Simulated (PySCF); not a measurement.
Predicted microwave data (PBE0/pcSseg-1 in PySCF (dipole) on a GFN2-xTB geometry, gas phase) for one isomer of C6H13FOSi2:

```
Rotational constants : A = 1491, B = 679.3, C = 483.3 MHz
Dipole components    : |μa| = 1.30 D, |μb| = 0.85 D, |μc| = 0.65 D
Inertial defect      : -37.14 u·Å²
κ                    : -0.61
```

Problem. Which candidate fits, each taken in the one conformer that was computed?
A. `[CH3:1][CH2:2][CH2:3][O:4][C:5]1=[C:6]([CH3:7])[Si@H:8]([F:9])[SiH2:10]1` with C1–C2–C3–O4 179°, C2–C3–O4–C5 158°, C3–O4–C5–C6 173°
B. `[CH3:1][O:2][C@@H:3]1[CH:4]=[C:5]([SiH2:6][CH3:7])[C@@H:8]([F:9])[SiH2:10]1` with C1–O2–C3–C4 -64°, C4–C5–Si6–C7 -137°, O2–C3–C4–C5 -92°, C4–C5–C8–F9 -141°, C5–C8–Si10–C3 23°, O2–C3–Si10–C8 95°
C. `[CH3:1][SiH2:2][CH2:3][C@@H:4]1[CH2:5][C:6](=[O:7])[SiH2:8][C@H:9]1[F:10]` with C1–Si2–C3–C4 98°, Si2–C3–C4–C5 -59°, C3–C4–C5–C6 -70°, C4–C5–C6–O7 146°, C5–C6–Si8–C9 9°, C6–Si8–C9–F10 -99°
D. `[CH2:1]=[CH:2][CH2:3][C@@H:4]1[CH2:5][C@H:6]([Si@@H:7]([F:8])[SiH3:9])[O:10]1` with C1–C2–C3–C4 116°, C2–C3–C4–C5 -72°, C5–C6–Si7–F8 126°
E. `[CH3:1][O:2][CH2:3][C@@H:4]1[SiH2:5][CH:6]=[CH:7][SiH2:8][C@H:9]1[F:10]` with C1–O2–C3–C4 171°, O2–C3–C4–Si5 -32°, C3–C4–Si5–C6 -166°, C4–Si5–C6–C7 9°, C6–C7–Si8–C9 16°, C7–Si8–C9–F10 -171°
F. `[CH2:1]=[CH:2][C@@H:3]1[C@@H:4]([F:5])[CH2:6][CH2:7][Si@H:8]1[O:9][SiH3:10]` with C1–C2–C3–C4 -136°, C7–Si8–O9–Si10 136°, C2–C3–C4–F5 74°, C3–C4–C6–C7 51°, C4–C6–C7–Si8 -34°, C6–C7–Si8–O9 -108°

Solution. E. It is COC[C@@H]1[SiH2]C=C[SiH2][C@H]1F, an asymmetric top, point group C1. The candidates at the same level (rigid rotor, commonest isotopes):

| SMILES | A (MHz) | B (MHz) | C (MHz) | μa (D) | μb (D) | μc (D) | Δ (u·Å²) | point group | rotor |
| --- | --- | --- | --- | --- | --- | --- | --- | --- | --- |
| CO[C@@H]1C=C([SiH2]C)[C@@H](F)[SiH2]1 | 1399 | 643.6 | 502.4 | 1.16 | 1.72 | 0.05 | -140.50 | C1 | asymmetric top |
| C=C[C@@H]1[C@@H](F)CC[Si@H]1O[SiH3] | 1247 | 657.0 | 503.8 | 1.65 | 0.83 | 0.76 | -171.42 | C1 | asymmetric top |
| C[SiH2]C[C@@H]1CC(=O)[SiH2][C@H]1F | 1409 | 664.0 | 528.7 | 0.47 | 1.54 | 1.30 | -163.90 | C1 | asymmetric top |
| C=CC[C@@H]1C[C@H]([Si@@H](F)[SiH3])O1 | 1471 | 540.4 | 494.1 | 2.60 | 0.40 | 0.35 | -256.06 | C1 | near-prolate asymmetric top |
| COC[C@@H]1[SiH2]C=C[SiH2][C@H]1F | 1491 | 679.3 | 483.3 | 1.30 | 0.85 | 0.65 | -37.14 | C1 | asymmetric top |
| CCCOC1=C(C)[Si@H](F)[SiH2]1 | 2020 | 442.0 | 381.1 | 2.58 | 0.46 | 0.88 | -67.52 | C1 | near-prolate asymmetric top |

`C[SiH2]C[C@@H]1CC(=O)[SiH2][C@H]1F` has C 9 % too high; `CCCOC1=C(C)[Si@H](F)[SiH2]1` has A 35 % too high; `C=CC[C@@H]1C[C@H]([Si@@H](F)[SiH3])O1` has B 20 % too low; `CO[C@@H]1C=C([SiH2]C)[C@@H](F)[SiH2]1` has A 6 % too low; `C=C[C@@H]1[C@@H](F)CC[Si@H]1O[SiH3]` has A 16 % too low. No structure here is proved a minimum.

Timing: 6 timed runs behind this (PBE0/pcSseg-1 NMR shielding; inputs of 23 atoms) took 71 s to 2.2 min of wall time each (median 1.7 min), on one thread of Arm Neoverse N1 or Arm Neoverse V1. The hosts were shared, so the times are rough.
